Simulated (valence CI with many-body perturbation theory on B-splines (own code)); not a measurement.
## Fm LIX: one-electron terms

Level of theory: relativistic CI+MBPT: six valence electrons over a frozen Dirac-Fock core [Kr], a basis of 7 s, 7 p, 8 d, 6 f, 4 g, 1 h functions for each j, with the one-electron correlation potential Σ1, the two-electron term Σ2, the three-electron term Σ3, Breit, model QED; selected CI, second order for the rest, scaled by the run's own slope (own B-spline code, finite nucleus).

No measured spectrum was set against this ion. As an estimate, large intervals hold to a few tenths of a per cent, small ones and those within an open d or f shell to about a per cent. Among the levels kept, up to 690 cm⁻¹ of a level comes from second order outside the variational space, and about a tenth of that is noise between levels of different J, which matters for small intervals. The list stops below the first excitations out of the core. Only levels of the ground parity were solved; by the run's estimate the other parity begins above the list, which can be wrong where configurations are misplaced.

These are the spectroscopic orbitals of the CI (the correlating ones are not listed), shaped by the core and the other valence electrons. h is the expectation value of the core's Dirac-Fock operator, without the valence repulsion; Σ1 is computed up to l = 3 at one energy for each symmetry, that of its lowest orbital but kept below the first core excitation, so for empty shells it is not the orbital's own correlation shift; Breit and QED include the response of the core, and the two lowest orbitals of each symmetry also the frequency dependence of Breit exchange, which makes a step in that column.

```csv
Orbital,h (hartree),Σ1 (cm⁻¹),Breit (cm⁻¹),QED (cm⁻¹),⟨r⟩ (bohr)
5s1/2,-110.53,-12996,19677,14533,0.4536
6s1/2,-72.573,-5253,10464,7903,0.6909
7s1/2,-51.329,-2761,6084,4710,0.9808
5p1/2,-107.24,-13562,29886,2211,0.4536
6p1/2,-70.772,-5644,16276,1230,0.6947
7p1/2,-50.24,-3009,9469,742,0.9885
5p3/2,-99.3,-10409,14346,2710,0.4930
6p3/2,-66.489,-4618,8086,1544,0.7414
7p3/2,-47.663,-2533,5639,944,1.044
4d3/2,-156,-25758,30845,-2025,0.2730
5d3/2,-94.478,-12585,13792,-710,0.4834
6d3/2,-63.822,-5847,7510,-365,0.7428
4d5/2,-152.53,-23901,19465,-420,0.2808
5d5/2,-92.879,-12211,8898,-16.3,0.4927
6d5/2,-62.94,-5626,4911,9.2,0.7541
4f5/2,-141.2,-50422,11880,-2229,0.2521
5f5/2,-87.887,-12291,5274,-847,0.4742
4f7/2,-140.12,-41217,4673,-1484,0.2555
5f7/2,-87.37,-11513,2198,-516,0.4778
5g7/2,-83.579,,218,-418,0.4382
5g9/2,-83.373,,-633,-272,0.4401
```

Among the shells of the start configuration 4d6, Σ1 is largest in size for 4d3/2, where it is 0.075 % of h.

Lowest root of each symmetry, sizes in configuration state functions:

```json
{"J": "0", "Parity": "even", "Roots": "4", "Reference": "76", "Variational": "24549", "Second order": "382851", "Change by selected CI (cm⁻¹)": "-17910", "Change by second order (cm⁻¹)": "-32"}
{"J": "1", "Parity": "even", "Roots": "4", "Reference": "168", "Variational": "33147", "Second order": "1259837", "Change by selected CI (cm⁻¹)": "-15149", "Change by second order (cm⁻¹)": "-103"}
{"J": "2", "Parity": "even", "Roots": "8", "Reference": "273", "Variational": "33154", "Second order": "1959046", "Change by selected CI (cm⁻¹)": "-15672", "Change by second order (cm⁻¹)": "-462"}
{"J": "3", "Parity": "even", "Roots": "6", "Reference": "300", "Variational": "31071", "Second order": "2513783", "Change by selected CI (cm⁻¹)": "-14328", "Change by second order (cm⁻¹)": "-436"}
{"J": "4", "Parity": "even", "Roots": "7", "Reference": "321", "Variational": "32138", "Second order": "2535235", "Change by selected CI (cm⁻¹)": "-14697", "Change by second order (cm⁻¹)": "-591"}
{"J": "5", "Parity": "even", "Roots": "2", "Reference": "272", "Variational": "29799", "Second order": "1895206", "Change by selected CI (cm⁻¹)": "-15335", "Change by second order (cm⁻¹)": "-386"}
{"J": "6", "Parity": "even", "Roots": "2", "Reference": "232", "Variational": "30415", "Second order": "1655517", "Change by selected CI (cm⁻¹)": "-15302", "Change by second order (cm⁻¹)": "-217"}
```

The calculation behind this took 18 min of wall time on one thread of Intel Xeon at 2.3 GHz. The host was shared with other jobs.
